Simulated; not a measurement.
A family of molecules: the HOMO–LUMO gap

One atom is swapped for its congeners: B(CH3)(SH)2; Al(CH3)(SH)2; In(CH3)(SH)2. The Ga member is missing. All are singlets with charge 0.

Shapes, held fixed at every level: PBE0-D4/def2-TZVP. Flexible molecules stand in one conformer, not always the lowest. Programs: an electronic-structure code. Values in eV.

(1) How should the HOMO–LUMO gap change along the series?

Answers

(1) At wB97X-V/def2-TZVPP the HOMO–LUMO gap falls at every step, from 11.33 to 10.30 eV. 2 of 6 levels show this order throughout; 2 agree on the largest and the smallest. For atoms past krypton def2 sets carry core potentials with scalar relativity. Orbital gaps aren't excitation energies, and the LUMO depends on the basis.

| level | B(CH3)(SH)2 | Al(CH3)(SH)2 | In(CH3)(SH)2 |
| --- | --- | --- | --- |
| PBE-D4/def2-TZVPP | 4.77 | 4.97 | 4.24 |
| r2SCAN-D4/def2-TZVPP | 5.33 | 5.57 | 4.78 |
| B3LYP-D4/def2-TZVPP | 6.44 | 6.48 | 5.70 |
| PBE0-D4/def2-TZVPP | 6.85 | 6.92 | 6.20 |
| wB97M-V/def2-TZVPP | 11.00 | 10.73 | 9.87 |
| wB97X-V/def2-TZVPP | 11.33 | 11.16 | 10.30 |

Run times: 18 timed runs behind this (inputs of 9 atoms) needed 2.7 to 22 s of wall time each (median 6.3 s), on 2 to 4 threads of AMD EPYC 7R13 or Intel Xeon Platinum 8375C. The hosts were shared, so the times are rough. The program was a development build.
